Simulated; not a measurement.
Results of a calculation; reference values are marked as such.
Dy III, 64 electrons, occupied as [Xe] 4f8 6p2 (not the ground configuration). Level of theory: scalar-relativistic Kohn-Sham, BP86, spin-polarised, spherical densities, finite nucleus; open shells are filled with parallel spins first (spin-orbit coupling, left out, can overturn this in heavy ions); Fermi nuclear charge, rms radius 5.2218 fm (a radial shooting solver on a logarithmic mesh with Libxc functionals).

Radial electron density D(r) = 4 pi r^2 rho(r):

```
   r/bohr * D(r) (the largest magnitude, 118, reaches the edge; | marks zero)
 0.003489 |             *
 0.004062 |                *
 0.004729 |                   *
 0.005505 |                       *
 0.006409 |                           *
 0.007461 |                              *
 0.008755 |                                  *
  0.01019 |                                     *
  0.01187 |                                       *
  0.01381 |                                        *
  0.01608 |                                        *
  0.01872 |                                       *
  0.02179 |                                     *
  0.02537 |                                    *
  0.02954 |                                    *
  0.03439 |                                     *
  0.04003 |                                         *
   0.0466 |                                               *
  0.05425 |                                                   *
  0.06316 |                                                      *
  0.07353 |                                                     *
   0.0856 |                                                *
  0.09965 |                                           *
    0.116 |                                         *
   0.1351 |                                          *
   0.1572 |                                              *
    0.183 |                                                *
   0.2131 |                                            *
   0.2481 |                                   *
   0.2888 |                          *
   0.3362 |                     *
   0.3914 |                     *
   0.4556 |                        *
   0.5304 |                        *
   0.6175 |                    *
   0.7189 |              *
   0.8369 |         *
   0.9743 |       *
    1.143 |     *
    1.331 |    *
    1.549 |  *
    1.804 | *
      2.1 |*
    2.445 |*
    2.846 *
    3.313 *
    3.857 *
     4.49 *
    5.227 *
    6.086 *
    7.085 *
    8.248 *
    9.601 *
```

D(r) has 4 maxima, at r = 0.0145, 0.0652, 0.182, 0.494 bohr, and minima at 0.0279, 0.119, 0.353 bohr, inside which lie 1.94, 11.13, 29.40 electrons.

Time and hardware: the run behind this needed 0.27 s (wall time) on one thread (processor not recorded).
